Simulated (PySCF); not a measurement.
## A series of derivatives of H3SiCF3

Parent skeleton `[F:1][C:2]([F:3])([F:4])[SiH3:5]`; one hydrogen on atom 5 is replaced by X. Hydrogens on one atom are averaged.

Non-relativistic, averaged over atoms made equivalent by symmetry, fast rotation or ring inversion, no solvent, a single conformation. PBE0-D3(BJ)/def2-SVP geometry; NMR shieldings at PBE0/pcSseg-1/GIAO; PySCF 2.14.0 with density-fitted response routines.

δ = σ(ref) − σ, references computed at the same level: ¹⁹F (σ = 177.25 ppm) vs CFCl3; ¹³C (σ = 184.41 ppm) and ²⁹Si (σ = 351.99 ppm) and ¹H (σ = 31.27 ppm) vs TMS.

Parent (X = H): F1/F3/F4 -65.1, C2 134.3, Si5 -67.6, H(Si5) 4.03 ppm. Effects are Δδ = δ(X) − δ(H), positive for deshielding.

**Question.** Give Δδ (ppm) for X = OiPr, CCl3, SH, C(S)CH3, BH2.

**Answer.** 
```tsv
X	SMILES	F1/F3/F4	C2	Si5	H(Si5)
OiPr	CC(C)O[SiH2]C(F)(F)F	-12.6	-2.2	+38.1	+0.74
CCl3	FC(F)(F)[SiH2]C(Cl)(Cl)Cl	-2.9	-2.9	+32.7	+0.40
SH	FC(F)(F)[SiH2]S	-9.4	-1.4	+35.9	+0.69
C(S)CH3	CC(=S)[SiH2]C(F)(F)F	-6.7	-0.5	-3.4	+0.29
BH2	B[SiH2]C(F)(F)F	-1.6	+1.5	+6.0	+0.27
```

**Question.** Which position responds most, and to which substituents?

**Answer.** Si5: from -3.4 ppm with C(S)CH3 to +38.1 ppm with OiPr.

Unscaled 19F shifts against computed CFCl3 carry errors that often reach 10 to 50 ppm.

Time and hardware: 6 timed runs behind this (PBE0/pcSseg-1 NMR shielding; inputs of 8 to 18 atoms) took 13 to 70 s of wall time each (median 37 s), on one thread of Arm Neoverse N1 (where recorded). Some hosts were shared with other jobs.
